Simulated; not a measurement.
Charge is removed step by step from the 7s down level of neutral mendelevium, starting from [Rn] 5f13 7s(up 1, down 1). All-electron calculation, scalar-relativistic Kohn-Sham, LDA (Slater exchange, Perdew-Wang correlation), spin-polarised, spherical densities, point nucleus; open shells are filled with parallel spins first (spin-orbit coupling, left out, can overturn this in heavy ions). Program: a radial shooting solver on a logarithmic mesh with Libxc functionals.

removed (e)  E - E(0) (eV)  eigenvalue (eV)  E minus straight line (eV)
0                    0.000           -4.281                       0.000
0.125                0.574           -4.914                      -0.285
0.25                 1.228           -5.558                      -0.491
0.375                1.963           -6.211                      -0.616
0.5                  2.780           -6.870                      -0.658
0.625                3.679           -7.534                      -0.618
0.75                 4.662           -8.200                      -0.495
0.875                5.728           -8.864                      -0.289
1                    6.876           -9.521                       0.000

Removing the whole electron costs 6.876 eV by Delta-SCF, against 4.281 eV from minus the eigenvalue at the starting occupation. Slater's transition state (half an electron removed) gives 6.870 eV. Integrating minus the eigenvalue over the occupation (Janak's theorem) gives 6.881 eV. In this scalar-relativistic scheme the density is built from large components alone, so the theorem holds only approximately. The mean slope of the eigenvalue, de/dn, is 5.24 eV per electron. Ionisation energy of Md in the NIST Atomic Spectra Database: 6.6 eV (semi-empirical).

Cost: 9 timed runs behind this needed 0.55 to 0.58 s of wall time each (median 0.57 s), on one thread (processor not recorded).
